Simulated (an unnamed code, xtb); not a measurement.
One start relaxed at several levels (xtb for GFN2-xTB, else the unnamed code in def2-TZVP; the unnamed code runs restricted): O3Ti2, start arrangement: planar ring, atoms in the order Ti-Ti-O-O-O.

```xyz
5

Ti    -0.0933     1.3011    -1.1943
Ti    -1.6260     0.6918     0.0715
O     -0.9117    -0.8735     1.2385
O      1.0627    -1.2317     0.6939
O      1.5684     0.1123    -0.8096
```
Charge 0, spin multiplicity 1.

Bonds are judged by distance (1.2 times the sum of covalent radii, 1.32 for bridging hydrogen, 1.5 where pieces are held stiffly; atoms across a flat four-ring of two O, N, S or halogen bridges, and doubly bridged s-block atoms, are not joined).

```
level                first stationary point  lowering from it (kcal/mol)                                                                                   final structure  point group  O–O bonds (Å)  O–Ti bonds (Å)  Ti–Ti bonds (Å)  lowest mode (cm⁻¹)  rough cost (core-s, shared machine)
-------------------  ----------------------  ---------------------------  ------------------------------------------------------------------------------------------------  -----------  -------------  --------------  ---------------  ------------------  -----------------------------------
GFN2-xTB                            minimum                          0.0  three-dimensional, 5 bonds (2 O with 1 neighbour, 1 O with 2 neighbours, 2 Ti with 3 neighbours)           C2              -  1.604 to 1.793            2.597                  89                                    -
B3LYP (VWN5)-D3(BJ)                 minimum                          0.0                                   planar, 5 bonds (3 O with 2 neighbours, 2 Ti with 2 neighbours)          C2v          1.432           1.819            2.174                 206                                  200
```

The multiplicity was held at 1; other spin states were not compared, and one may lie lower.
GFN2-xTB: The run left the plane of its flat start without a push: numerical noise or an electronic solution of lower symmetry broke it.
B3LYP (VWN5)-D3(BJ): Another start of this set ends 252.9 kcal/mol lower at this level (three-dimensional, 7 bonds (3 O with 2 neighbours, 2 Ti with 4 neighbours); D3h).
